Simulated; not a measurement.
All-electron atom: Yb54+ in [Ne] 3s2 3p3.5 4p0.5 (fractional occupations, a model configuration). Calculated with a radial shooting solver on a logarithmic mesh with Libxc functionals: Dirac Kohn-Sham, PBE, spin-unpolarised, spherical densities, point nucleus; open shells are shared between the two j in proportion to 2j + 1.

Normalised radial functions P(r) = r R(r) (large component), r in bohr:

r	3p3/2	4p3/2
0.001845	0.0168	0.0108
0.002327	0.0259	0.0167
0.002958	0.0403	0.0259
0.003731	0.0614	0.0395
0.004705	0.0929	0.0597
0.005981	0.1411	0.0907
0.007543	0.2090	0.1342
0.009589	0.3088	0.1982
0.01209	0.4418	0.2830
0.01537	0.6234	0.3984
0.01939	0.8417	0.5357
0.02445	1.0892	0.6887
0.03108	1.3390	0.8370
0.0392	1.5070	0.9229
0.04983	1.4986	0.8790
0.06284	1.1984	0.6319
0.07989	0.5062	0.1259
0.1007	-0.4843	-0.5308
0.1271	-1.5565	-1.1093
0.1615	-2.3455	-1.2316
0.2037	-2.4547	-0.6048
0.259	-1.8811	0.6382
0.3266	-1.0522	1.7001
0.4151	-0.3895	1.9044
0.5236	-0.0939	1.2732
0.6603	-0.0129	0.5183
0.8394	-0.0008	0.1124
1.059	0.0000	0.0128

3p3/2: eigenvalue -5192.6 eV, 1 radial node at r = 0.0906 bohr, <r> = 0.198 bohr, 90 % of the charge inside 0.294 bohr. 4p3/2: eigenvalue -2795.0 eV, 2 radial nodes at r = 0.0838, 0.231 bohr, <r> = 0.380 bohr, 90 % of the charge inside 0.540 bohr.

The run behind this took 0.1 s of wall time on one thread (processor not recorded).
